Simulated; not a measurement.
The fermium ion Fm2+ inside a hard spherical wall (all orbitals vanish at R), configuration held at [Rn] 5f12 and not refilled when levels cross. All-electron calculation, scalar-relativistic Kohn-Sham, PBE, spin-polarised, spherical densities, finite nucleus; open shells are filled with parallel spins first (spin-orbit coupling, left out, can overturn this in heavy ions); Fermi nuclear charge, rms radius 5.89 fm (estimated from 0.836 A^(1/3) + 0.57 fm). Program: a radial shooting solver on a logarithmic mesh with Libxc functionals. Eigenvalues in eV for spin up, with the zero of energy where the potential of the charges vanishes at infinity; a dash marks a level that is unbound or too diffuse for the functional's potential to be trusted. A positive occupied level is held by the wall or, in an anion where self-interaction has pushed it up, behind a barrier. The pressure on the wall is -dE/dV.

| R (bohr) | E (hartree) | kinetic (hartree) | e(5d) | e(6s) | e(6p) | e(5f) | e(7s, empty) | e(6d, empty) | pressure (GPa) |
|---|---|---|---|---|---|---|---|---|---|
| free | -34692.0465 | 42385.925 | -151.79 | -75.085 | -39.984 | -20.241 | -15.801 | -13.148 | 0 |
| 8 | -34692.0465 | 42385.925 | -151.79 | -75.085 | -39.984 | -20.240 | -15.781 | -13.136 | 0.000561 |
| 7 | -34692.0465 | 42385.926 | -151.79 | -75.081 | -39.980 | -20.236 | -15.706 | -13.097 | 0.00634 |
| 6 | -34692.0460 | 42385.931 | -151.76 | -75.057 | -39.960 | -20.210 | -15.381 | -12.938 | 0.0788 |
| 3.5 | -34691.8483 | 42387.440 | -148.59 | -72.513 | -37.451 | -17.292 | -1.605 | -6.454 | 94.7 |
| 3 | -34691.3398 | 42390.692 | -143.99 | -68.886 | -33.358 | -13.030 | 14.486 | 1.219 | 473 |
| 1.5 | -34640.2945 | 42606.320 | -35.734 | 67.989 | 146.83 | 103.83 | 468.38 | 244.88 | 184000 |

Run times: 7 timed runs behind this took 0.27 to 0.36 s of wall time each (median 0.34 s), on one thread (processor not recorded).
